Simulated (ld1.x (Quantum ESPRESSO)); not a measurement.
**PW91 TM semilocal dataset for plutonium (Pu), scalar-relativistic all-electron reference.**

plutonium (Pu), norm-conserving Troullier–Martins (semilocal form), made with ld1.x (Quantum ESPRESSO) 7.5 (PW91, scalar-relativistic). Core [Xe] 4f14 5d10, reference 5f6 6s2 6p6 6d0 7s1 7p0 (charge +1). Waves: 6s (bound): rc 1.45 bohr; 6d (bound, empty): rc 2.60 bohr; 5f (bound): rc 2.24 bohr; 6p (bound): rc 1.60 bohr. Local part: the p channel. Core correction: Bessel-smoothed model core, default radius (core density twice the valence density).

Occupied shells without a wave of their own: 7s. They enter only through the test configuration that unscreens the potential, and ld1.x also counts them in the model core charge.

All-electron outer shells of the reference configuration (PW91, scalar-relativistic, ld1.x):

| shell | level (eV) | outermost node (bohr) | outermost maximum (bohr) |
| --- | --- | --- | --- |
| 5p | -229.17 | 0.39 | 0.67 |
| 5d | -112.14 | 0.41 | 0.76 |
| 6s | -55.29 | 0.75 | 1.29 |
| 6p | -28.65 | 0.85 | 1.56 |
| 7s | -8.96 | 1.69 | 3.30 |
| 5f | -8.16 | 0.42 | 0.99 |
| 6d | -6.85 | 1.03 | 2.36 |
| 7p | -5.10 | 2.15 | 4.51 |

What the tests gave:

```
Cutoffs needed      : 80 Ry and 110 Ry (the cutoffs (Ry, on a coarse ladder) from which the occupation-weighted sum of valence levels, in a spherical-Bessel basis at the reference potential, stays within 10 and 1 mRy of its value at 400 Ry)
Ghost test          : no extra level below or beside the all-electron valence levels (s, d, f, p tested); the semilocal form is local in each channel, so this says nothing of the separable form that plane-wave codes build from it (spherical-Bessel basis up to 400 Ry, 20 bohr box)
Configuration tests : 1 of 7 tests not solved or not reliable; not counted: 5f6 6s2 6p6 6d0 7s0 7p1 (solver errors, printed error -2.1 eV)
```

ld1.x takes every shell without a wave as core, so the model core holds the 7s electrons as well and exchange and correlation see them twice. This cancels in the reference configuration, but the file is broken for other ones, and its errors say nothing about a proper core correction.

Generation and tests took about 2.3 s on one core of a shared server CPU.
